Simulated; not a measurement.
```yaml
crystal:
  periodic: [false, false, false]
  atoms:
    - {symbol: Mo, position_ang: [0.060160, -0.015560, 2.444266]}
    - {symbol: Br, position_ang: [0.010160, -0.015560, 2.394266]}
    - {symbol: Br, position_ang: [2.254061, 0.010396, -0.807644]}
    - {symbol: Br, position_ang: [-1.136567, 1.957516, -0.780576]}
    - {symbol: Br, position_ang: [-1.127689, -1.952351, -0.806030]}
basis:
  gaussian: {orbitals: STO-3G}
magnetization: {spin_polarized: true, initial_magnetization: 2}
hamiltonian: {xc: {name: B3LYP}}
scf: {omitted_lower_state_checks: [starts]}
output: {forces: true}
```

```sh
$ dft run in.yaml --threads 4 --pin off --events-out ev --progress --plain --max-ram 4787MiB
```

Output, abridged:

```
Functional definition: B3LYP
1068 factors; integrals over basis functions are off by at most 3.0e-5 eV
mean field evaluation 1: about -216514.7253 eV, gradient 3.8e2 eV
mean field evaluation 2: about -216462.2543 eV, gradient 1.3e2 eV
mean field evaluation 4: about -216561.5914 eV, gradient 4.3e1 eV
mean field evaluation 8: about -216659.6670 eV, gradient 1.9e1 eV
mean field evaluation 16: about -216671.8894 eV, gradient 9.5e-1 eV
mean field evaluation 32: about -216672.1864 eV, gradient 8.2e-4 eV
a density is far from that of the atoms, so the factors are made again for it
1149 factors; integrals over basis functions are off by at most 1.2e-5 eV
mean field -216672.18316416 eV, -7962.5558656022 hartree, gradient 1.7e-7 eV, S^2 2.810011; 0 other end points of the search recorded, 0 dependent functions left out
reference -216672.18336479 eV, -7962.5558729753 hartree; 92, 90 occupied and 7, 9 virtual orbitals, 1149 factors
Total energy: -216672.18336479 eV, -7962.5558729753 hartree
Atom 0 at     0.060160    -0.015560     2.444266 Å, force 2487729.192919     2.574312 2487708.263611 eV/Å
Atom 1 at     0.010160    -0.015560     2.394266 Å, force -2487728.883942    -2.482919 -2487713.349457 eV/Å
Atom 2 at     2.254061     0.010396    -0.807644 Å, force    -1.406237    -0.023307     2.322032 eV/Å
Atom 3 at    -1.136567     1.957516    -0.780576 Å, force     0.594611    -1.047453     1.454586 eV/Å
Atom 4 at    -1.127689    -1.952351    -0.806030 Å, force     0.502648     0.979367     1.309229 eV/Å
Dipole moment:    -0.077049    -0.130577     0.648458 e Å
Checks for a lower state left out: starts
```

In this input one atom was put on top of another. The calculation finished and met its thresholds. The result belongs to that input, not to the species as meant.

B3LYP takes the VWN-RPA correlation. The charge 0 triplet is spin-contaminated (final ⟨S²⟩ up to 2.81, 2.00 for a pure state).

The calculation behind this (5 atoms in its input) took 40 s of wall time on 4 threads of Arm Neoverse V1. The host was shared, so the time is rough. The program was a development build.
